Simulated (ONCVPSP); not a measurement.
Po ONCV: all-electron and pseudo phase curves

* Element: polonium (Po)
* Generator: ONCVPSP 4.0.1
* Type: optimised norm-conserving Vanderbilt (ONCV)
* Functional: PBE
* Relativity: scalar-relativistic
* Frozen core: [Xe] 4f14 5d10
* Valence charge: 6
* Reference configuration: 6s2 6p4
* Partial waves: 6s: rc 1.60 bohr, ncon 4, nbas 9, qcut 3.6 1/bohr, 2 projectors, debl 0.6 Ha; 6p: rc 1.90 bohr, ncon 4, nbas 7, qcut 3.5 1/bohr, 2 projectors, debl 0.7 Ha
* Local potential: polynomial inside 1.40 bohr (lpopt 3, dvloc0 0 Ha)
* Core correction: Teter function, fcfact 4.5, rcfact 1.5

In the s channel the program set the typed energies aside and used -0.622, 0.250 Ha.

The phase is arctan(r·R′/R) of the radial function R(r), unwrapped; energies in Ha, scanned from -2 to 5 Ha. A pole is an energy at which the radial function vanishes at the test radius. The pseudo phase is shifted by a multiple of π to meet the all-electron one at the reference energy, and phase errors are pseudo minus all-electron; the curves can meet again beyond the range given. Levels narrower than the energy grid can be missing from the lists of poles.

Question: For each channel, where are the poles, and over which energies does the pseudopotential scatter like the atom?

Answer:

```json
{"channel": "s", "radius (bohr)": "1.62", "reference energy (Ha)": "-0.62", "poles, all-electron": "4.17", "poles, pseudo": "4.36", "unbroken range about the reference energy with phases within 0.05 rad": "the whole range", "phase error 1 Ha above the reference energy (rad)": "+0.000"}
{"channel": "p", "radius (bohr)": "1.93", "reference energy (Ha)": "-0.21", "poles, all-electron": "3.17", "poles, pseudo": "1.23, 3.87", "unbroken range about the reference energy with phases within 0.05 rad": "below 1.2", "phase error 1 Ha above the reference energy (rad)": "-0.001"}
```

Note: ghosts flagged at negative energy: s at -83.9 eV; GHOST(+) flagged for p at 33.7 eV. A true bound ghost makes a file unfit for plane-wave use.

Phases in the s channel:

| E (Ha) | all-electron | pseudo |
| --- | --- | --- |
| -1.98 | 0.861 | 0.870 |
| -1.62 | 0.669 | 0.673 |
| -1.26 | 0.372 | 0.373 |
| -0.90 | -0.043 | -0.043 |
| -0.54 | -0.478 | -0.478 |
| -0.18 | -0.808 | -0.808 |
| 0.18 | -1.023 | -1.023 |
| 0.54 | -1.164 | -1.164 |
| 0.90 | -1.260 | -1.260 |
| 1.26 | -1.330 | -1.329 |
| 1.62 | -1.382 | -1.381 |
| 1.98 | -1.423 | -1.422 |
| 2.34 | -1.457 | -1.455 |
| 2.70 | -1.486 | -1.483 |
| 3.06 | -1.510 | -1.506 |
| 3.42 | -1.532 | -1.526 |
| 3.78 | -1.551 | -1.545 |
| 4.14 | -1.569 | -1.561 |
| 4.50 | -1.587 | -1.576 |
| 4.86 | -1.604 | -1.591 |

The phases are scanned on a grid, which can step over a narrow ghost, so a range of agreement may be shorter than given.

Cost: the ONCVPSP run behind this needed 4.7 s of wall time on one thread (processor not recorded). Command: `oncvpsp.x < Po.dat > Po.out`.
